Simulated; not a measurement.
The numbers below are computed, except where a source is named.
Hf2+, configuration [Kr] 4d10 4f14 5s1 5p6 5d3 (not the ground configuration). Level of theory: Dirac Kohn-Sham, PBE, spin-unpolarised, spherical densities, finite nucleus; open shells fill j = l - 1/2 first; Fermi nuclear charge, rms radius 5.347 fm (a radial shooting solver on a logarithmic mesh with Libxc functionals).

Normalised radial functions P(r) = r R(r) (large component), r in bohr:

r	5s1/2	5d5/2
0.001452	0.0778	0.0000
0.001677	0.0863	0.0000
0.001937	0.0955	0.0000
0.002237	0.1052	0.0000
0.002604	0.1160	0.0000
0.003007	0.1266	0.0001
0.003473	0.1374	0.0001
0.004043	0.1486	0.0001
0.004669	0.1586	0.0002
0.005393	0.1676	0.0003
0.006278	0.1752	0.0005
0.00725	0.1797	0.0007
0.008373	0.1807	0.0011
0.00967	0.1770	0.0016
0.01126	0.1667	0.0024
0.013	0.1496	0.0036
0.01501	0.1242	0.0052
0.01748	0.0874	0.0077
0.02019	0.0429	0.0111
0.02331	-0.0104	0.0158
0.02714	-0.0740	0.0226
0.03134	-0.1373	0.0314
0.0362	-0.1979	0.0430
0.04181	-0.2481	0.0579
0.04867	-0.2797	0.0777
0.05621	-0.2793	0.1001
0.06491	-0.2410	0.1257
0.07557	-0.1554	0.1544
0.08727	-0.0353	0.1804
0.1008	0.1092	0.2011
0.1173	0.2609	0.2115
0.1355	0.3696	0.2041
0.1565	0.4087	0.1745
0.1807	0.3520	0.1192
0.2104	0.1826	0.0342
0.243	-0.0562	-0.0645
0.2806	-0.3150	-0.1675
0.3267	-0.5283	-0.2609
0.3773	-0.6000	-0.3144
0.4357	-0.5025	-0.3175
0.5073	-0.2240	-0.2578
0.5858	0.1490	-0.1447
0.6766	0.5422	0.0105
0.7814	0.8696	0.1885
0.9096	1.0751	0.3769
1.051	1.1129	0.5346
1.213	1.0147	0.6553
1.412	0.8137	0.7312
1.631	0.5899	0.7509
1.884	0.3827	0.7233
2.193	0.2134	0.6518
2.533	0.1077	0.5558
2.925	0.0472	0.4454
3.378	0.0176	0.3332
3.933	0.0051	0.2253
4.542	0.0013	0.1415
5.245	0.0003	0.0796
6.106	0.0000	0.0377
7.052	0.0000	0.0159

5s1/2: eigenvalue -84.941 eV, 4 radial nodes at r = 0.0227, 0.0905, 0.235, 0.555 bohr, <r> = 1.13 bohr, 90 % of the charge inside 1.62 bohr. 5d5/2 (empty): eigenvalue -17.796 eV, 2 radial nodes at r = 0.222, 0.671 bohr, <r> = 2.05 bohr, 90 % of the charge inside 3.18 bohr.

Run time: the calculation behind this took 0.23 s (wall time) on one thread (processor not recorded).
